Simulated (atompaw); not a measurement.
## What the settings do to the PAW (atompaw) potential of copper

Base potential:

- Element: Cu
- Generator: atompaw 4.2.0.5
- Type: PAW
- Functional: LDA (PW92)
- Relativity: scalar-relativistic
- Frozen core: [Ne]
- Valence charge: 19
- Reference configuration: 3s2 3p6 3d10 4s1 4p0
- Partial waves: 3s (bound): rc 1.25 bohr; 4s (bound): rc 1.35 bohr; 3p (bound): rc 1.25 bohr; 4p (bound, empty): rc 1.35 bohr; 3d (bound): rc 1.35 bohr; 3d channel at 0.3 Ry: rc 1.35 bohr
- Local potential: troulliermartins scheme with l = 3 at 0 Ry, radius 1.00 bohr
- Core correction: smooth core density matched at 1.05 bohr
- Augmentation charge: sinc compensation charge, radius 1.00 bohr; PAW radius 1.35 bohr; waves and projectors: custom polynom vanderbiltortho

Cutoffs, loose and tight: the cutoffs (Ry, on a coarse ladder) from which the occupation-weighted sum of valence levels, in a spherical-Bessel basis at the reference potential, stays within 10 and 1 mRy of its value at 400 Ry. They see the waves, projectors and local potential, not the compensation charge or the core. A dash means not determined.

| change | outcome | cutoff, loose | cutoff, tight | bound ghosts |
| --- | --- | --- | --- | --- |
| base | generated | 90 Ry | 140 Ry | none |
| core correction smooth core density matched at 1.02 bohr | generated | 90 Ry | 140 Ry | none |
| functional PBE | generated | 90 Ry | 140 Ry | none |
| wave 3d channel at 0.3 Ry: rc 1.35 bohr becomes 3d channel at 2.74 Ry: rc 1.35 bohr | generated | 90 Ry | 140 Ry | none |
| augmentation sinc compensation charge, radius 1.00 bohr; PAW radius 1.35 bohr; waves and projectors: custom rrkj gramschmidtortho | failed: atompaw: The overlap operator has at least one negative eigenvalue! | – | – | – |
| wave 3d (bound): rc 1.35 bohr becomes 3d (bound): rc 1.02 bohr | failed: atompaw: The overlap operator has at least one negative eigenvalue! | – | – | – |
| augmentation sinc compensation charge, radius 0.98 bohr; PAW radius 1.35 bohr; waves and projectors: custom polynom vanderbiltortho | generated | 90 Ry | 140 Ry | none |
| augmentation besselshape compensation charge, radius 1.00 bohr; PAW radius 1.35 bohr; waves and projectors: custom polynom vanderbiltortho | generated | 90 Ry | 140 Ry | none |
| wave 3d channel at 0.3 Ry: rc 1.35 bohr becomes 3d channel at 0.3 Ry: rc 1.00 bohr | failed: atompaw: The overlap operator has at least one negative eigenvalue! | – | – | – |
| local potential bessel scheme, radius 1.00 bohr | generated | 90 Ry | 140 Ry | none |

What comes out with this change to the base: core [Ar], valence charge 11; reference 3d10 4s1 4p0; waves now 4s (bound): rc 3.00 bohr; 4s channel at 0.35 Ry: rc 2.85 bohr; 4p (bound): rc 3.00 bohr; 4p channel at 2 Ry: rc 3.00 bohr; 3d (bound): rc 1.40 bohr; 3d channel at 2.85 Ry: rc 1.40 bohr; local potential troulliermartins scheme with l = 3 at 0 Ry, radius 2.75 bohr; core correction smooth core density matched at 2.75 bohr; augmentation sinc compensation charge, radius 2.25 bohr; PAW radius 3.00 bohr; waves and projectors: custom polynom vanderbiltortho?

outcome: generated; cutoff, loose: 80 Ry; cutoff, tight: 140 Ry; bound ghosts: none.

What comes out with this change to the base: all radii scaled by about 0.88 (s 1.10, p 1.10, d 1.18 bohr); local potential troulliermartins scheme with l = 3 at 0 Ry, radius 0.88 bohr; augmentation sinc compensation charge, radius 0.88 bohr; PAW radius 1.18 bohr; waves and projectors: custom polynom vanderbiltortho; core correction smooth core density matched at 0.92 bohr?

outcome: generated; cutoff, loose: 120 Ry; cutoff, tight: 200 Ry; bound ghosts: none.

Timing: 12 timed runs behind this (3 unconverged or failed) lasted 6 to 7.1 s of wall time each (median 6.4 s), on one thread (processor not recorded).
